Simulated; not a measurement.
Reactions of `C[O][GeH2][OH]`.

Gas-phase electronic energies from the program, PBE0-D4/def2-TZVP geometries. CCSD(T)/CBS adds triple-zeta CCSD(T) − MP2 to the extrapolated MP2 energy (def2 sets, frozen cores). This one scheme is used for every species. Functionals use def2-TZVPP. Open shells (•) are unrestricted, without spin–orbit coupling. def2 core potentials past Kr. For Ge, Se, Sn outer-core shells are correlated without core-valence functions, which leaves a few kJ/mol of doubt a bond. Scalar relativity is left out up to krypton. Each species was taken in one conformer, which may not be the lowest.

```tsv
reaction	r2SCAN-D4 (kJ/mol)
`C[O][GeH2][OH]` + H₂Se → `C[O][GeH2][SeH]` + H₂O	-33
`C[O][GeH2][OH]` + `[SiH3]`• → `C[O][GeH][OH]`• + SiH₄	-38
`C[O][GeH2][OH]` → `[CH2]` (triplet) + `[OH][GeH2][OH]`	357
`C[O][GeH2][OH]` + H₂Se → `[OH][GeH2][SeH]` + CH₃OH	-31
`C[O][GeH2][OH]` → CH₃OH + `[OH][GeH]`	147
`C[O][GeH2][OH]` + `[SnH4]` → `[OH][GeH2][SnH3]` + CH₃OH	-1
`C[O][GeH2][OH]` → `[OH][GeH3]` + `C=O`	151
`C[O][GeH2][OH]` + H₂S → `C[O][GeH2][SH]` + H₂O	-23
`C[O][GeH2][OH]` + CH₃NH₂ → `C[NH][GeH2][OH]` + CH₃OH	23
`C[O][GeH2][OH]` → `C[O][GeH]` + H₂O	142
```

Give the CCSD(T)/CBS values in the same order. (Best estimate.)

Computed: -36, -30, 377, -29, 138, -4, 147, -24, 18, 129 kJ/mol.

Largest T1 diagnostic: 0.016, for `C[O][GeH]`.

Wall times of runs on species here (3 to 11 atoms): PBE0-D4/def2-TZVPP single point (21 runs), 0.2 to 7 s each; PBE0-D4/def2-TZVP vibrational analysis (18 runs), 0.8 s to 2.4 min each. They ran on 2 to 4 threads of various AMD EPYC, Arm Neoverse and Intel Xeon processors (where recorded). Some hosts were shared, so the times are rough. The program was a development build.
